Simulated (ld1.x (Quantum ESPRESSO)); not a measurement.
**u(r) = r·R(r): atom against pseudo-atom (At)**

Columns: radius, all-electron u(r) and pseudo u(r) of the 6s shell (level -19.25 eV) of astatine in the configuration [Xe] 4f14 5d10 6s2 6p5; BLYP, scalar-relativistic, PAW scheme, ld1.x (Quantum ESPRESSO) 7.5.

```csv
r (bohr),all-electron,pseudo
0.110,0.1972,-0.0085
0.220,-0.1671,-0.0217
0.330,-0.2430,-0.0437
0.440,0.1006,-0.0779
0.550,0.3792,-0.1261
0.660,0.4385,-0.1887
0.770,0.3195,-0.2646
0.880,0.1068,-0.3510
0.990,-0.1304,-0.4437
1.100,-0.3497,-0.5378
1.210,-0.5306,-0.6277
1.320,-0.6670,-0.7077
1.430,-0.7608,-0.7728
1.540,-0.8170,-0.8186
1.650,-0.8423,-0.8423
1.760,-0.8435,-0.8435
1.870,-0.8265,-0.8265
1.980,-0.7964,-0.7964
2.090,-0.7571,-0.7571
2.200,-0.7121,-0.7121
2.310,-0.6639,-0.6639
2.420,-0.6146,-0.6146
2.530,-0.5654,-0.5654
2.640,-0.5176,-0.5176
2.750,-0.4717,-0.4717
2.860,-0.4284,-0.4284
```

(1) How many radial nodes do the two functions have?

(2) At about which radius was the pseudo-wave matched?

(3) Is the pseudo-wave norm-conserving?

Results:

(1) The all-electron 6s function has n − l − 1 = 5 (the table is too coarse to show those close to the nucleus); the pseudo-wave has 0, since the states of the same l below it are removed with the core.

(2) 1.65 bohr, where the columns begin to agree (steps of 0.11 bohr).

(3) No, it belongs to a PAW set: the norm inside the radius is not constrained, and the difference is carried by the augmentation charge.

Run time: the run behind this needed 1.4 s of wall time on one thread (processor not recorded).
